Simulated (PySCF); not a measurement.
C2H4BFO2. Atoms are numbered in the order given.

```xyz
10

O      1.6486    -1.1612    -0.0507
C      0.3750    -0.7547     0.3435
C     -0.8308    -0.9736    -0.6038
O     -1.3029     0.3973    -0.4834
B     -0.2100     0.7258     0.2507
F      0.1087     1.9393     0.6483
H      2.0137    -0.5168    -0.6635
H      0.1685    -1.2109     1.3266
H     -0.5319    -1.1945    -1.6403
H     -1.6099    -1.6790    -0.2767
```

Coordinates come from a PBE0-D3(BJ)/def2-SVP optimisation. The structure was generated by enumeration; whether it is a known compound was not checked. The values are those of a single conformer.

Level of theory: PBE/pcSseg-1 (PySCF).

GIAO shieldings, no solvent; atoms listed in one row are averaged. δ = σ(ref) − σ: ¹⁷O against H2O (σ = 334.3 ppm); ¹³C against TMS (σ = 182.0 ppm); ¹¹B against BF3 (σ = 83.9 ppm); ¹⁹F against CFCl3 (σ = 133.6 ppm); ¹H against TMS (σ = 31.49 ppm), references at their B3LYP-D3(BJ)/def2-TZVP geometries, non-relativistic.

Computed chemical shifts:
```tsv
nucleus	atoms	count	δ (ppm)
¹⁷O	O4	1	209.9
¹⁷O	O1	1	37.2
¹³C	C3	1	80.3
¹³C	C2	1	69.6
¹¹B	B5	1	15.8
¹⁹F	F6	1	-103.1
¹H	H10	1	4.77
¹H	H8	1	4.60
¹H	H9	1	4.25
¹H	H7	1	0.71
```
